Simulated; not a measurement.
Problem. Predict a relaxed structure of trans-NiH2(CO)2 (C₂H₂NiO₂), charge 0, singlet, at PBE-D4/def2-SVP.

Solution. 
Cartesian coordinates in Å:
```
Ni 0.0031 -0.0016 -0.0083
H 0.6176 -1.1676 0.7289
C -1.4222 -0.9664 -0.3444
O -2.3613 -1.5992 -0.5606
H -0.6108 1.1642 -0.7463
C 1.4215 0.9667 0.3460
O 2.3521 1.6040 0.5847
```
Point group D2h (tolerance 0.1 Å). The metal has 4 neighbours: H 1.51 Å, C 1.75 Å, H 1.51 Å, C 1.75 Å. This is one stationary point.

Cost: the PBE-D4/def2-SVP relaxation behind this (7 atoms in its input) took 9.5 s of wall time on 2 threads of Intel Xeon Platinum 8375C. The host was shared, and the program was a development build.
